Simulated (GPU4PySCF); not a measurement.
C12H12Cr, neutral, multiplicity 1.

```xyz
25

Cr     0.0000     0.0000     0.0000
C     -0.7073     1.2251     1.6045
C     -1.4146     0.0000     1.6045
C     -0.7073    -1.2251     1.6045
C      0.7073    -1.2251     1.6045
C      1.4146     0.0000     1.6045
C      0.7073     1.2251     1.6045
H     -1.2491     2.1634     1.5522
H     -2.4981     0.0000     1.5522
H     -1.2491    -2.1634     1.5522
H      1.2491    -2.1634     1.5522
H      2.4981     0.0000     1.5522
H      1.2491     2.1634     1.5522
C      0.7073    -1.2251    -1.6045
C     -0.7073    -1.2251    -1.6045
C     -1.4146     0.0000    -1.6045
C     -0.7073     1.2251    -1.6045
C      0.7073     1.2251    -1.6045
C      1.4146     0.0000    -1.6045
H      1.2491    -2.1634    -1.5522
H     -1.2491    -2.1634    -1.5522
H     -2.4981     0.0000    -1.5522
H     -1.2491     2.1634    -1.5522
H      1.2491     2.1634    -1.5522
H      2.4981     0.0000    -1.5522
```

Geometry: r2SCAN-D4/def2-TZVP. The multiplicity is an assumed one; other spin states were not compared. The isomer is the one that the SMILES or the coordinates give; other isomers of the formula were not compared.

Calculation: PBE/pcSseg-1 (GPU4PySCF). Non-relativistic, no solvent.

### Question
Give the absolute GIAO shielding of each atom: isotropic value and principal components (ppm). (The exact figures need the calculation; the answer reports its results.)

### Answer

```tsv
atom	σ(iso)	σ11	σ22	σ33	span
Cr1	-2213.3	-3865.2	-3865.2	1090.3	4955.5
C2	101.4	24.2	100.9	179.2	155.0
C3	101.4	24.2	100.9	179.2	155.0
C4	101.4	24.2	100.9	179.2	155.0
C5	101.4	24.2	100.9	179.2	155.0
C6	101.4	24.2	100.9	179.2	155.0
C7	101.4	24.2	100.9	179.2	155.0
H8	27.4	22.7	26.2	33.2	10.5
H9	27.4	22.7	26.2	33.2	10.5
H10	27.4	22.7	26.2	33.2	10.5
H11	27.4	22.7	26.2	33.2	10.5
H12	27.4	22.7	26.2	33.2	10.5
H13	27.4	22.7	26.2	33.2	10.5
C14	101.4	24.2	100.9	179.2	155.0
C15	101.4	24.2	100.9	179.2	155.0
C16	101.4	24.2	100.9	179.2	155.0
C17	101.4	24.2	100.9	179.2	155.0
C18	101.4	24.2	100.9	179.2	155.0
C19	101.4	24.2	100.9	179.2	155.0
H20	27.4	22.7	26.2	33.2	10.5
H21	27.4	22.7	26.2	33.2	10.5
H22	27.4	22.7	26.2	33.2	10.5
H23	27.4	22.7	26.2	33.2	10.5
H24	27.4	22.7	26.2	33.2	10.5
H25	27.4	22.7	26.2	33.2	10.5
```
